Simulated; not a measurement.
Reactions of CH₃BO₂, SMILES `OB1CO1`.

Computed with an electronic-structure code on PBE0-D4/def2-TZVP structures; ΔE is electronic, products minus reactants. CCSD(T)/CBS adds triple-zeta CCSD(T) − MP2 to the extrapolated MP2 energy (def2 sets, frozen cores). This one scheme is used for every species. def2 core potentials past Kr. For Br, Hf, In, Ti outer-core shells are correlated without core-valence functions, which leaves a few kJ/mol of doubt a bond. Scalar relativity is left out up to krypton. One conformer a species, not always the lowest.

(1) Order these by ΔE at CCSD(T)/CBS, lowest first. (Estimate.)
A. `OB1CO1` + `C[C@@]12[C@H]3[C@H]4[C@H]5[C@@H]1[TiH]45321678([Cl])[C@@H]2[C@H]1[C@H]6[C@@]7(C)[C@@H]28` → `ClB1CO1` + `C[C@@]12[C@H]3[C@H]4[C@H]5[C@@H]1[TiH]45321678([OH])[C@@H]2[C@H]1[C@H]6[C@@]7(C)[C@@H]28`
B. `OB1CO1` + `[SiH]S` → `B1CO1` + `O[Si]S`
C. `OB1CO1` + `BB(F)OC` → `BB1CO1` + `COB(O)F`
D. `OB1CO1` + `C[C](=O)[InH2]` → `[InH2][B]1CO1` + `CC(=O)O`
E. `OB1CO1` + `[F][Hf]([F])([Cl])[Br]` → `FB1CO1` + `[OH][Hf]([F])([Cl])[Br]`
F. `OB1CO1` + `N[SiH](Cl)CCl` → `NB1CO1` + `O[SiH](Cl)CCl`

Largest T1 diagnostic: 0.018, for `C[C](=O)[InH2]`.

Answers

(1) C (-9.5 kcal/mol), F (-7.1 kcal/mol), B (-2.4 kcal/mol), E (+6.5 kcal/mol), D (+11.7 kcal/mol), A (+23.1 kcal/mol).

Wall-clock times of runs on species here: PBE0-D4/def2-TZVP vibrational analysis (16 runs), 24 s to 5.1 min each. They ran on 2 to 4 threads of various Arm Neoverse and Intel Xeon processors (where recorded). Some shared hosts; development build.
